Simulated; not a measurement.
Born–Oppenheimer molecular dynamics of H8O3Si3 (14 atoms, charge 0, multiplicity 1). It goes on from the last frame of an earlier run, with new velocities.

Theory: RKS B3LYP-D4/STO-3G.

```
ensemble        : NVT, Nosé–Hoover chain
time step       : 0.25 fs
steps asked     : 76
set temperature : 1000 K
thermostat      : time constant 50 fs, chain length 3
seed            : 70473
```

Frames 1.25 fs apart, positions in Å, forces in eV/Å.

Velocities at 0.0 fs (Å/ps):

```
Si -0.79 -3.12 -3.54
O -0.78 6.25 -3.20
Si -1.19 -1.98 -0.43
H 49.52 -7.91 -18.97
H -27.79 -39.79 -5.19
H 37.10 -8.93 -36.31
Si 3.47 -6.94 1.97
H -37.42 18.98 1.68
H -18.17 49.04 -6.40
H -16.39 -16.22 -35.31
O -7.05 7.67 2.32
H -50.51 -33.45 1.69
O 6.63 7.22 9.31
H 41.29 38.14 20.84
```

```xyz
14
Properties=species:S:1:pos:R:3:forces:R:3 time_fs=0.0 energy_less_start_eV=0.000 T=1000
Si -0.201 -0.073 0.172 0.42 1.69 -1.81
O 0.112 -0.637 1.671 -0.06 -0.26 1.15
Si -1.261 -0.415 2.622 -2.22 1.28 3.38
H -2.580 -1.073 2.221 1.64 0.49 0.07
H -0.718 -1.083 3.828 -0.82 0.31 -0.39
H -1.700 1.054 3.087 1.08 -2.47 -0.94
Si 1.794 0.224 -0.682 2.72 -0.33 0.41
H 2.223 -1.179 -0.694 0.05 0.51 -0.38
H 1.962 0.800 -1.973 -0.27 0.05 -0.66
H 2.853 0.889 0.123 -1.05 -0.28 -0.20
O -1.287 1.162 0.439 -1.37 1.60 -0.93
H -1.765 1.427 -0.456 0.71 -0.55 1.23
O -1.080 -1.250 -0.623 -0.30 -1.41 -0.34
H -0.721 -2.022 -0.046 -0.53 -0.64 -0.60
14
Properties=species:S:1:pos:R:3:forces:R:3 time_fs=1.2 energy_less_start_eV=-0.160 T=1102
Si -0.202 -0.077 0.167 0.46 2.99 -1.32
O 0.111 -0.630 1.667 0.02 -0.38 1.31
Si -1.263 -0.417 2.622 -0.94 0.90 3.04
H -2.508 -1.079 2.197 0.60 0.20 -0.15
H -0.758 -1.130 3.819 -0.71 0.47 -0.36
H -1.646 1.025 3.035 0.70 -1.89 -0.53
Si 1.799 0.216 -0.679 1.38 0.82 -1.09
H 2.178 -1.154 -0.695 0.52 -0.59 -0.52
H 1.937 0.860 -1.984 -0.32 -0.51 0.16
H 2.827 0.868 0.080 -0.14 0.20 0.57
O -1.296 1.172 0.442 -1.15 1.19 -1.07
H -1.822 1.381 -0.445 0.81 -0.48 1.22
O -1.072 -1.242 -0.611 -0.61 -1.79 -0.67
H -0.673 -1.980 -0.024 -0.61 -1.12 -0.58
14
Properties=species:S:1:pos:R:3:forces:R:3 time_fs=2.5 energy_less_start_eV=-0.093 T=1059
Si -0.203 -0.079 0.161 0.52 4.09 -0.67
O 0.110 -0.622 1.665 0.13 -0.47 1.40
Si -1.266 -0.419 2.624 0.77 0.04 2.46
H -2.428 -1.084 2.171 -0.79 -0.31 -0.56
H -0.810 -1.170 3.804 -0.52 0.52 -0.15
H -1.582 0.969 2.976 0.13 -0.51 0.06
Si 1.805 0.207 -0.677 -0.08 1.70 -2.45
H 2.140 -1.138 -0.704 0.89 -1.57 -0.62
H 1.907 0.913 -1.992 -0.31 -0.99 0.77
H 2.799 0.849 0.044 0.90 0.76 1.37
O -1.307 1.183 0.443 -0.51 0.62 -0.64
H -1.868 1.328 -0.415 0.47 -0.26 0.60
O -1.064 -1.236 -0.600 -0.89 -2.30 -0.94
H -0.635 -1.955 -0.011 -0.71 -1.32 -0.64
14
Properties=species:S:1:pos:R:3:forces:R:3 time_fs=3.8 energy_less_start_eV=0.176 T=886
Si -0.203 -0.078 0.155 0.59 4.84 0.08
O 0.109 -0.616 1.664 0.27 -0.54 1.40
Si -1.268 -0.421 2.628 2.27 -1.54 1.65
H -2.359 -1.092 2.136 -1.96 -0.75 -0.97
H -0.869 -1.203 3.788 -0.27 0.45 0.20
H -1.516 0.907 2.918 -0.53 1.67 0.76
Si 1.811 0.200 -0.677 -0.95 1.91 -3.12
H 2.116 -1.144 -0.722 1.02 -1.79 -0.68
H 1.873 0.951 -1.990 -0.21 -1.26 1.04
H 2.784 0.842 0.029 1.51 1.05 1.78
O -1.317 1.195 0.444 0.39 0.11 0.02
H -1.907 1.271 -0.378 -0.17 -0.07 -0.30
O -1.058 -1.231 -0.590 -1.12 -2.88 -1.12
H -0.607 -1.949 -0.008 -0.83 -1.21 -0.75
14
Properties=species:S:1:pos:R:3:forces:R:3 time_fs=5.0 energy_less_start_eV=0.329 T=788
Si -0.203 -0.075 0.149 0.67 5.14 0.81
O 0.108 -0.609 1.665 0.45 -0.60 1.33
Si -1.269 -0.423 2.632 2.60 -3.25 0.65
H -2.318 -1.111 2.088 -2.20 -0.68 -1.03
H -0.932 -1.228 3.774 -0.04 0.32 0.58
H -1.458 0.869 2.871 -0.99 3.55 1.26
Si 1.816 0.194 -0.678 -0.74 1.53 -2.81
H 2.106 -1.176 -0.750 0.90 -1.06 -0.65
H 1.836 0.971 -1.973 -0.08 -1.27 0.93
H 2.790 0.850 0.039 1.23 0.76 1.51
O -1.328 1.207 0.445 1.00 -0.18 0.28
H -1.948 1.213 -0.344 -0.61 -0.02 -0.78
O -1.052 -1.229 -0.582 -1.29 -3.35 -1.25
H -0.592 -1.961 -0.016 -0.90 -0.90 -0.84
14
Properties=species:S:1:pos:R:3:forces:R:3 time_fs=6.2 energy_less_start_eV=0.148 T=904
Si -0.203 -0.069 0.144 0.70 4.95 1.40
O 0.108 -0.603 1.666 0.62 -0.63 1.23
Si -1.268 -0.427 2.636 1.61 -3.48 -0.26
H -2.309 -1.140 2.025 -1.47 -0.04 -0.55
H -0.995 -1.249 3.769 0.14 0.21 0.85
H -1.415 0.881 2.842 -1.04 3.37 1.30
Si 1.821 0.188 -0.680 0.19 0.85 -1.74
H 2.110 -1.223 -0.787 0.66 0.12 -0.53
H 1.797 0.972 -1.942 0.07 -1.01 0.47
H 2.813 0.869 0.071 0.34 0.08 0.74
O -1.338 1.219 0.446 0.86 -0.35 -0.30
H -1.998 1.155 -0.320 -0.37 0.00 -0.39
O -1.048 -1.231 -0.574 -1.44 -3.52 -1.39
H -0.590 -1.987 -0.036 -0.86 -0.55 -0.82
14
Properties=species:S:1:pos:R:3:forces:R:3 time_fs=7.5 energy_less_start_eV=-0.058 T=1037
Si -0.202 -0.061 0.139 0.64 4.35 1.81
O 0.108 -0.598 1.669 0.73 -0.62 1.13
Si -1.267 -0.433 2.641 0.21 -2.09 -0.88
H -2.322 -1.169 1.953 -0.44 0.74 0.18
H -1.057 -1.267 3.777 0.24 0.19 0.86
H -1.386 0.942 2.832 -0.87 1.30 1.02
Si 1.826 0.183 -0.684 1.15 0.08 -0.37
H 2.123 -1.268 -0.833 0.41 1.15 -0.34
H 1.760 0.958 -1.904 0.19 -0.50 -0.29
H 2.842 0.888 0.115 -0.55 -0.58 -0.09
O -1.347 1.231 0.447 0.20 -0.58 -1.27
H -2.053 1.096 -0.302 0.34 0.14 0.42
O -1.044 -1.235 -0.568 -1.58 -3.29 -1.53
H -0.601 -2.021 -0.069 -0.68 -0.29 -0.65
14
Properties=species:S:1:pos:R:3:forces:R:3 time_fs=8.8 energy_less_start_eV=0.021 T=987
Si -0.201 -0.050 0.135 0.47 3.45 2.03
O 0.110 -0.594 1.673 0.78 -0.57 1.05
Si -1.266 -0.441 2.644 -0.87 -0.50 -1.14
H -2.342 -1.188 1.885 0.36 1.28 0.84
H -1.115 -1.282 3.797 0.29 0.30 0.61
H -1.371 1.022 2.838 -0.69 -0.87 0.73
Si 1.831 0.178 -0.688 1.78 -0.62 0.87
H 2.143 -1.297 -0.883 0.22 1.76 -0.14
H 1.725 0.937 -1.871 0.26 0.12 -1.12
H 2.863 0.900 0.157 -1.12 -1.00 -0.71
O -1.355 1.242 0.446 -0.37 -0.88 -1.97
H -2.103 1.040 -0.278 0.95 0.36 0.98
O -1.043 -1.243 -0.563 -1.68 -2.68 -1.66
H -0.622 -2.059 -0.111 -0.38 -0.16 -0.37
14
Properties=species:S:1:pos:R:3:forces:R:3 time_fs=10.0 energy_less_start_eV=0.208 T=867
Si -0.200 -0.037 0.133 0.23 2.38 2.12
O 0.111 -0.589 1.678 0.79 -0.50 0.95
Si -1.265 -0.448 2.648 -1.50 0.52 -1.07
H -2.357 -1.188 1.828 0.81 1.50 1.27
H -1.169 -1.292 3.825 0.34 0.48 0.19
H -1.365 1.090 2.855 -0.57 -2.24 0.51
Si 1.838 0.173 -0.691 1.97 -0.95 1.52
H 2.166 -1.300 -0.936 0.09 1.90 0.05
H 1.694 0.918 -1.854 0.29 0.57 -1.62
H 2.868 0.896 0.189 -1.31 -1.13 -1.04
O -1.365 1.252 0.444 -0.47 -1.12 -2.14
H -2.139 0.989 -0.240 1.10 0.51 1.04
O -1.043 -1.253 -0.559 -1.73 -1.84 -1.70
H -0.648 -2.100 -0.159 -0.05 -0.08 -0.09
14
Properties=species:S:1:pos:R:3:forces:R:3 time_fs=11.2 energy_less_start_eV=0.221 T=859
Si -0.199 -0.024 0.131 -0.03 1.24 2.13
O 0.114 -0.586 1.684 0.79 -0.40 0.82
Si -1.264 -0.455 2.651 -1.77 1.07 -0.76
H -2.360 -1.166 1.790 0.92 1.46 1.46
H -1.217 -1.295 3.857 0.39 0.63 -0.25
H -1.369 1.125 2.879 -0.48 -2.86 0.34
Si 1.845 0.167 -0.693 1.65 -0.69 1.26
H 2.191 -1.275 -0.988 0.07 1.58 0.17
H 1.668 0.907 -1.861 0.37 0.62 -1.45
H 2.854 0.877 0.206 -1.13 -1.00 -1.06
O -1.374 1.262 0.440 -0.02 -1.18 -1.82
H -2.159 0.946 -0.187 0.70 0.47 0.65
O -1.044 -1.265 -0.557 -1.68 -1.02 -1.62
H -0.676 -2.142 -0.207 0.22 0.07 0.13
14
Properties=species:S:1:pos:R:3:forces:R:3 time_fs=12.5 energy_less_start_eV=0.041 T=975
Si -0.197 -0.009 0.131 -0.26 0.13 2.07
O 0.117 -0.583 1.690 0.80 -0.28 0.65
Si -1.265 -0.462 2.653 -1.72 1.37 -0.32
H -2.349 -1.122 1.774 0.72 1.20 1.38
H -1.260 -1.288 3.885 0.44 0.67 -0.59
H -1.380 1.118 2.909 -0.42 -2.91 0.20
Si 1.854 0.161 -0.695 0.78 0.11 0.20
H 2.217 -1.228 -1.037 0.15 0.80 0.19
H 1.647 0.904 -1.889 0.52 0.33 -0.68
H 2.823 0.842 0.208 -0.60 -0.61 -0.73
O -1.383 1.270 0.434 0.85 -1.00 -1.23
H -2.169 0.909 -0.124 -0.12 0.19 0.02
O -1.048 -1.278 -0.557 -1.56 -0.35 -1.43
H -0.700 -2.182 -0.255 0.42 0.35 0.27
14
Properties=species:S:1:pos:R:3:forces:R:3 time_fs=13.8 energy_less_start_eV=-0.141 T=1093
Si -0.196 0.005 0.131 -0.44 -0.90 1.95
O 0.121 -0.580 1.697 0.79 -0.16 0.44
Si -1.267 -0.468 2.655 -1.31 1.45 0.20
H -2.328 -1.060 1.778 0.18 0.73 1.00
H -1.296 -1.272 3.905 0.50 0.56 -0.74
H -1.397 1.069 2.941 -0.38 -2.40 0.12
Si 1.862 0.155 -0.697 -0.54 1.06 -1.20
H 2.245 -1.168 -1.084 0.34 -0.30 0.08
H 1.634 0.907 -1.926 0.68 -0.04 0.23
H 2.784 0.799 0.199 0.25 0.02 -0.05
O -1.392 1.277 0.426 1.62 -0.72 -0.78
H -2.181 0.875 -0.061 -0.84 -0.14 -0.43
O -1.052 -1.292 -0.558 -1.41 0.20 -1.21
H -0.718 -2.218 -0.298 0.56 0.63 0.37
```

Of the whole run (19 fs, mean temperature of the second half 965 K): The conserved energy stayed within 0.067 meV per atom of its start (net change 0.016 meV per atom), so the integration is sound. A run of 0.019 ps of so small a system gives no equilibrium averages. Limits of this set-up: minimal basis.

Run time: 5.4 min on 1 thread of Arm Neoverse V1 (shared host), peak memory 0.14 GiB.
